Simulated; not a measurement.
Values are calculated unless marked as measured or tabulated.
Species: Cm I. Configuration: [Rn] 5f7 6d1 7s2. Code: a radial shooting solver on a logarithmic mesh with Libxc functionals. Model: scalar-relativistic Kohn-Sham, PBEsol, spin-polarised, spherical densities, finite nucleus; open shells are filled with parallel spins first (spin-orbit coupling, left out, can overturn this in heavy ions); Fermi nuclear charge, rms radius 5.8153 fm; hard spherical wall at 2 bohr.

Unscreened Slater integrals over Kohn-Sham orbitals (eV). They are taken over the spin-up orbitals.

\begin{tabular}{lr}
integral & value \\ \hline
F0(7s,7s) & 19.839 \\
F0(7s,6d) & 19.512 \\
G2(7s,6d) & 3.6621 \\
F0(7s,5f) & 21.280 \\
G3(7s,5f) & 3.0371 \\
F0(7s,6p) & 19.501 \\
G1(7s,6p) & 2.5959 \\
F0(6d,6d) & 19.454 \\
F2(6d,6d) & 10.330 \\
F4(6d,6d) & 7.4226 \\
F0(6d,5f) & 20.896 \\
F2(6d,5f) & 9.9628 \\
F4(6d,5f) & 6.3018 \\
G1(6d,5f) & 4.3770 \\
G3(6d,5f) & 4.4261 \\
G5(6d,5f) & 3.8098 \\
F0(6d,6p) & 19.462 \\
F2(6d,6p) & 10.593 \\
G1(6d,6p) & 12.338 \\
G3(6d,6p) & 8.2590 \\
F0(5f,5f) & 23.487 \\
F2(5f,5f) & 12.675 \\
F4(5f,5f) & 8.5733 \\
F6(5f,5f) & 6.3987 \\
F0(5f,6p) & 20.968 \\
F2(5f,6p) & 10.594 \\
G2(5f,6p) & 6.4206 \\
G4(5f,6p) & 5.2648 \\
F0(6p,6p) & 19.577 \\
F2(6p,6p) & 11.203 \\
\end{tabular}

Derived for the open shells (J is the average intra-shell exchange parameter used in DFT+U). 5f: F4/F2 = 0.676, F6/F2 = 0.505, J = (286 F2 + 195 F4 + 250 F6)/6435 = 1.072 eV. 6d: Racah B = F2/49 - 5 F4/441 = 0.1267 eV, C = 35 F4/441 = 0.5891 eV, C/B = 4.65, F4/F2 = 0.719, J = (F2 + F4)/14 = 1.268 eV.

Timing: the run behind this took 0.32 s (wall time) on one thread (processor not recorded).
